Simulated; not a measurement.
Consider the ligand exchange at the Sn–C bond: `[CH3][Sn]([F])([F])[C]#N` + HBr → `[CH3][Sn]([F])([F])[Br]` + `C#N`.

Program: an electronic-structure code. Geometries: PBE0-D4/def2-TZVP. ΔE: electronic, gas phase. CCSD(T)/CBS adds triple-zeta CCSD(T) − MP2 to the extrapolated MP2 energy (def2 sets, frozen cores). This one scheme is used for every species. Functionals use def2-TZVPP. def2 core potentials past Kr. For Br, Sn outer-core shells are correlated without core-valence functions, which leaves a few kJ/mol of doubt a bond. Scalar relativity is left out up to krypton.

| level | ΔE (kJ/mol) |
| --- | --- |
| ωB97X-V | -91.1 |
| ωB97M-V | -91.6 |

Q: What does CCSD(T)/CBS give? (An estimate is asked.)

A: the program gave: -93.6 kJ/mol. The listed levels differ from it by 2.5, 2.0 kJ/mol.

Largest T1 diagnostic among the species: 0.014.

In def2-TZVPP, CCSD(T) changes the Hartree–Fock value by +14.8 kJ/mol (the triples alone add +1.2 kJ/mol) and MP2 changes it by +10.4 kJ/mol. At CCSD(T), def2-SVP lies +7.7 kJ/mol from the extrapolated value and def2-TZVPP +11.4 kJ/mol.

CCSD(T)/CBS has its own doubt, a few kJ/mol and more with outer-core shells, so smaller differences from it don't rank the levels.

Wall-clock times of runs on species here: PBE0-D4/def2-TZVP vibrational analysis (4 runs), 3.5 s to 2.6 min each. They ran on 2 to 4 threads of AMD EPYC 7R13 or Arm Neoverse V2 (where recorded), plus one NVIDIA H100 GPU for one of the runs. Some shared hosts and GPUs; development build.
